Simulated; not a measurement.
Molecule: AlH (charge 0, triplet). SMILES: [AlH]
Structure (B3LYP-D3(BJ)/def2-TZVP minimum search):
```
Al
H 1 1.6062
```
Charge 0, spin multiplicity 3.

Property: vertical singlet-triplet gap (E(singlet) - E(triplet); the singlet is one closed-shell determinant, which may describe it poorly; each state is the SCF solution reached for its spin; for the singlet the Hartree-Fock reference is unstable and T1 is 0.014), in kJ/mol. Correlated levels leave the core frozen; radicals and triplets are spin-unrestricted; no spin-orbit term is included. No relativistic terms. CBS marks a two-point X^-3 extrapolation of the correlation energy; Hartree-Fock from the larger set.

```tsv
level	program	vertical singlet-triplet gap (kJ/mol)
PBE/def2-TZVPD	unnamed code	-161.5
BHLYP/def2-TZVPD	unnamed code	-179.8
SCS-MP2/def2-TZVPPD	unnamed code	-182.4
CCSD/def2-TZVPPD	unnamed code	[?]
CCSD(T)/def2-SVPD	unnamed code	-176.2
CCSD(T)/def2-QZVPPD	unnamed code	-180.1
CCSD(T)/CBS(aug-cc-pV(T+d)Z,aug-cc-pV(Q+d)Z)	unnamed code	[?]
```

Question: What belongs in the gaps?

Answer: 
- CCSD/def2-TZVPPD, vertical singlet-triplet gap (kJ/mol): -180.5
- CCSD(T)/CBS(aug-cc-pV(T+d)Z,aug-cc-pV(Q+d)Z), vertical singlet-triplet gap (kJ/mol): -180.6
